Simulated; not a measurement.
Reactions of C$_{2}$H$_{4}$ClFSi$_{2}$ (`F[SiH2]C#C[SiH2]Cl`).

Computed with an electronic-structure code on PBE0-D4/def2-TZVP structures; ΔE is electronic, products minus reactants. CBS: MP2 limit from def2 TZ/QZ plus the TZ coupled-cluster correction, frozen cores. This one scheme is used for every species. DFT in def2-TZVPP. Each species was taken in one conformer, which may not be the lowest.

```
                                                                   reaction  PBE-D4 (kJ/mol)  CCSD/CBS(def2) (kJ/mol)  HF/CBS(def2) (kJ/mol)  PBE0-D4 (kJ/mol)
                  `F[SiH2]C#C[SiH2]Cl` + `SS` → `SS[SiH2]Cl` + `C#C[SiH2]F`              -31                      -27                    -15               -31
`F[SiH2]C#C[SiH2]Cl` + `C=CN[SiH3]` → `C=CN([SiH3])[SiH2]Cl` + `C#C[SiH2]F`              -11                      -20                     -5               -15
                            `F[SiH2]C#C[SiH2]Cl` → `C#C[SiH2]F` + `[SiH]Cl`              225                      228                    222               238
    `F[SiH2]C#C[SiH2]Cl` + `CO[SiH2]S` → `CO[SiH2]S[SiH2]Cl` + `C#C[SiH2]F`              -39                      -34                    -19               -40
              `F[SiH2]C#C[SiH2]Cl` + SiH₄ → `[SiH3]C#C[SiH2]Cl` + `F[SiH3]`                6                        5                      4                 5
```

Question: Give the CCSD(T)/CBS values in the same order. (Estimate.)

Answer: The calculation gave: -29, -22, 231, -37, 5 kJ/mol.

Largest T1 diagnostic: 0.013, for `[SiH]Cl`.

Wall times of runs on species here (3 to 14 atoms): PBE-D4/def2-TZVPP single point (12 runs), 0.6 to 10 s each on 2 to 4 threads, plus one NVIDIA H100 GPU for 2 of the runs; PBE0-D4/def2-TZVP vibrational analysis (10 runs), 7.5 s to 5.9 min each on 2 to 4 threads, plus one NVIDIA H100 GPU for 2 of the runs. They ran on various AMD EPYC, Arm Neoverse and Intel Xeon processors (where recorded). Some hosts and some GPUs were shared, and the program was a development build.
